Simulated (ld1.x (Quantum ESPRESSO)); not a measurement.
# Cutoff test, iron (Fe), TM

| Item | Value |
| --- | --- |
| Element | iron (Fe) |
| Generator | ld1.x (Quantum ESPRESSO) 7.5 |
| Type | norm-conserving Troullier–Martins (Kleinman–Bylander form) |
| Functional | PBE |
| Relativity | scalar-relativistic |
| Frozen core | [Ne] |
| Valence charge | 16 |
| Reference configuration | 3s2 3p6 3d6 4s1.5 4p0 (charge +0.5) |
| Partial waves | 3p (bound): rc 1.40 bohr; 3d (bound): rc 1.55 bohr; 3s (bound): rc 1.05 bohr |
| Local potential | the s channel |
| Core correction | a·sin(br)/r model core, default radius (core density twice the valence density) |

Occupied shells without a wave of their own: 4s. They enter only through the test configuration that unscreens the potential, and ld1.x also counts them in the model core charge.

The pseudo-atom Hamiltonian at the reference potential is diagonalised in spherical Bessel functions j_l(qr) that vanish at 20 bohr, with q² up to the cutoff. All-electron valence levels (Ry): 3p -4.7126, 4p -0.3070, 3d -0.8486, 3s -7.2092, 4s -0.6387.

Task: How do the lowest levels (Ry) of each channel move with the cutoff, and are there ghosts?

Result:

| cutoff (Ry) | p #1 | p #2 | d #1 | d #2 | s #1 | s #2 | s #3 | f #1 | f #2 | Σ f·Δε (mRy) |
| --- | --- | --- | --- | --- | --- | --- | --- | --- | --- | --- |
| 8 | -1.8988 | -0.1724 | -0.0645 | 0.0216 | -6.3894 | -0.5468 | -0.0962 | 0.0334 | 0.1411 | 23393.8 |
| 15 | -3.2723 | -0.2352 | -0.0737 | 0.0147 | -6.8714 | -0.6267 | -0.1091 | 0.0334 | 0.1411 | 14014.1 |
| 21 | -3.8836 | -0.2627 | -0.0889 | 0.0059 | -6.8904 | -0.6392 | -0.1113 | 0.0334 | 0.1411 | 10198.3 |
| 35 | -4.5734 | -0.2988 | -0.1989 | -0.0204 | -7.0011 | -0.6421 | -0.1116 | 0.0334 | 0.1411 | 5173.5 |
| 45 | -4.6791 | -0.3063 | -0.4063 | -0.0337 | -7.1065 | -0.6482 | -0.1125 | 0.0334 | 0.1411 | 3075.1 |
| 60 | -4.7093 | -0.3093 | -0.7086 | -0.0409 | -7.1844 | -0.6551 | -0.1135 | 0.0334 | 0.1411 | 913.8 |
| 90 | -4.7120 | -0.3098 | -0.8442 | -0.0428 | -7.1964 | -0.6573 | -0.1139 | 0.0334 | 0.1411 | 56.6 |
| 110 | -4.7124 | -0.3098 | -0.8482 | -0.0429 | -7.2002 | -0.6573 | -0.1139 | 0.0334 | 0.1411 | 22.5 |
| 160 | -4.7126 | -0.3099 | -0.8485 | -0.0429 | -7.2086 | -0.6579 | -0.1139 | 0.0334 | 0.1411 | 2.4 |
| 200 | -4.7126 | -0.3099 | -0.8486 | -0.0429 | -7.2088 | -0.6579 | -0.1140 | 0.0334 | 0.1411 | 1.0 |
| 300 | -4.7126 | -0.3099 | -0.8486 | -0.0429 | -7.2092 | -0.6579 | -0.1140 | 0.0334 | 0.1411 | 0.0 |
| 400 | -4.7126 | -0.3099 | -0.8486 | -0.0429 | -7.2092 | -0.6579 | -0.1140 | 0.0334 | 0.1411 | 0.0 |

Result: no extra level below or beside the all-electron valence levels (p, d, s, f tested); 10 mRy is reached at 140 Ry and 1 mRy at 230 Ry.

ld1.x takes every shell without a wave as core, so the model core holds the 4s electrons as well and exchange and correlation see them twice. This cancels in the reference configuration, but the file is broken for other ones, and its errors say nothing about a proper core correction. Its largest configuration-test error is -1399 meV.

Run time: the run behind this took 2 s (wall time) on one thread (processor not recorded).
